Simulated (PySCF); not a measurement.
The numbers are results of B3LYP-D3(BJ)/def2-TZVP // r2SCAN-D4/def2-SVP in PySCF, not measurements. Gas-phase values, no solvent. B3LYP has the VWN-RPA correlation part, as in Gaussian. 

Reference species: [Hf(CH3)4] (neutral, multiplicity 1).

| Quantity | Value |
|---|---|
| coordination number | 4 |
| HOMO | -7.16 eV |

Changed species: [Hf(Br)4] (4 of 4 CH3 replaced by Br; the reference has 0 of 4 CH3 replaced by Br).

Question: Give the shifts of the coordination number and HOMO.

Answer: the coordination number stays essentially unchanged; the HOMO falls by 1.47 eV, to -8.63 eV.
